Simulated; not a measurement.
Reactions of CH$_{3}$ClOZn (`C[O][Zn][Cl]`).

Gas-phase electronic energies from the program, PBE0-D4/def2-TZVP geometries. CCSD(T)/CBS adds triple-zeta CCSD(T) − MP2 to the extrapolated MP2 energy (def2 sets, frozen cores). This one scheme is used for every species, atoms too. DFT in def2-TZVPP. B3LYP here is the variant with VWN-RPA as its local correlation; programs differ in this. No spin–orbit coupling; open shells (•) take unrestricted orbitals. Spin–orbit coupling would lower the free atoms: a little for C, Cl, O. def2 core potentials past Kr. For Ta outer-core shells are correlated without core-valence functions, so the limit isn't a true one: a few kJ/mol of doubt a bond, and 10 to 20 or more in all where bonds break to atoms. Scalar relativity is left out up to krypton. One conformer a species, not always the lowest.

| reaction | HF/CBS(def2) (kJ/mol) | B3LYP-D4 (kJ/mol) | B2PLYP (kJ/mol) | r2SCAN-D4 (kJ/mol) |
| --- | --- | --- | --- | --- |
| `C[O][Zn][Cl]` → C• + Cl• + 3 H• + O• + Zn (atom) | 1615 | 2212 | 2210 | 2264 |
| `C[O][Zn][Cl]` + `[CH3][Zn][F]` → `C[O][Zn][CH3]` + `[F][Zn][Cl]` | 8 | 13 | 12 | 13 |
| `C[O][Zn][Cl]` + `C=COCC` → `CC[O][Zn][Cl]` + `C=COC` | -1 | -2 | -2 | -2 |
| `C[O][Zn][Cl]` + H₂O → `C[O][Zn][OH]` + HCl | 117 | 93 | 91 | 93 |
| `C[O][Zn][Cl]` + `CCO` → `CC[O][Zn][Cl]` + CH₃OH | -1 | -2 | -2 | -2 |
| `C[O][Zn][Cl]` + H₂S → `[SH][Zn][Cl]` + CH₃OH | -72 | -67 | -65 | -69 |
| `C[O][Zn][Cl]` + `C[S][Al]([CH3])[F]` → `C[O][Zn][F]` + `C[S][Al]([CH3])[Cl]` | 90 | 78 | 80 | 77 |
| `C[O][Zn][Cl]` + `[OH][Ta]([OH])([OH])([OH])[Cl]` → `C[O][Zn][OH]` + `[OH][Ta]([OH])([OH])([Cl])[Cl]` | 101 | 80 | 77 | 78 |
| `C[O][Zn][Cl]` + `O[SiH3]` → `[SiH3][O][Zn][Cl]` + CH₃OH | -40 | -28 | -29 | -27 |
| `C[O][Zn][Cl]` + CH₃OH → `C[O][Zn][O]C` + HCl | 128 | 101 | 101 | 102 |

Problem. Give the CCSD(T)/CBS values in the same order. (Best estimate.)

Solution. Computed: 2253, 10, -2, 99, -3, -70, 80, 79, -32, 106 kJ/mol.

Largest T1 diagnostic: 0.018, for `[OH][Ta]([OH])([OH])([OH])[Cl]`.

Wall-clock times of runs on species here (2 to 13 atoms): PBE0-D4/def2-TZVPP single point (22 runs), 0.2 to 11 s each on 2 to 8 threads, plus one NVIDIA H100 GPU for one of the runs; PBE0-D4/def2-TZVP vibrational analysis (20 runs), 0.8 s to 3.3 min each on 2 to 8 threads, plus one NVIDIA H100 GPU for one of the runs. They ran on various AMD EPYC, Arm Neoverse and Intel Xeon processors (where recorded). Some hosts and some GPUs were shared with other jobs. The program was a development build.
